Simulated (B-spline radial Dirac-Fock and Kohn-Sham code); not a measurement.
Energy-loss ionisation edge M1 of Pa

System: atomic protactinium, configuration [Rn] 5f2 6d1 7s2. Model: the first Born approximation with generalised oscillator strengths from a Dirac-Hartree-Slater potential (longitudinal and transverse terms; continuum final states only, so no white lines or fine structure). Program: a radial finite-basis atomic code. The edge is taken at 5367.0 eV (tabulated value).

Input of the calculation (task.json; shells as n, l, electrons):

```json
{"items": [{
  "Z": 91,
  "q": 0,
  "cfg": [[1, 0, 2], [2, 0, 2], [2, 1, 6], [3, 0, 2], [3, 1, 6], [3, 2, 10], [4, 0, 2], [4, 1, 6], [4, 2, 10], [4, 3, 14], [5, 0, 2], [5, 1, 6], [5, 2, 10], [5, 3, 2], [6, 0, 2], [6, 1, 6], [6, 2, 1], [7, 0, 2]],
  "A": 231,
  "rrms": 5.6995,
  "do": "eels",
  "beams": [[60, 20], [60, 100], [80, 50], [100, 5], [100, 50], [100, 100], [120, 5], [120, 50], [120, 100], [200, 10], [200, 50], [200, 100], [300, 5], [300, 100]],
  "edges": {"M1": 5367.0}
}]}
```

Command: `python xray2_run.py task.json out`

Edge shape dσ/dE in barn per eV:

```
E − edge (eV)  100 kV, 5 mrad  200 kV, 50 mrad  300 kV, 100 mrad
            1        0.000557           0.0333            0.0488
            3        0.000544           0.0328            0.0497
            6        0.000531           0.0324            0.0517
           10        0.000521           0.0322            0.0541
           15        0.000516           0.0322            0.0555
           20        0.000515           0.0322            0.0558
           30        0.000517           0.0322            0.0559
           40        0.000514           0.0321            0.0557
           50        0.000509           0.0318            0.0554
           65        0.000502           0.0315            0.0548
           80        0.000497           0.0313            0.0544
          100        0.000490           0.0309            0.0538
          125        0.000480           0.0305            0.0531
          150        0.000471           0.0301            0.0525
          200        0.000453           0.0292            0.0512
          250        0.000436           0.0284            0.0500
          300        0.000419           0.0276            0.0488
```

For the first setting the maximum lies 1 eV above the edge. The intensity 300 eV above the edge is 75 % of the maximum.
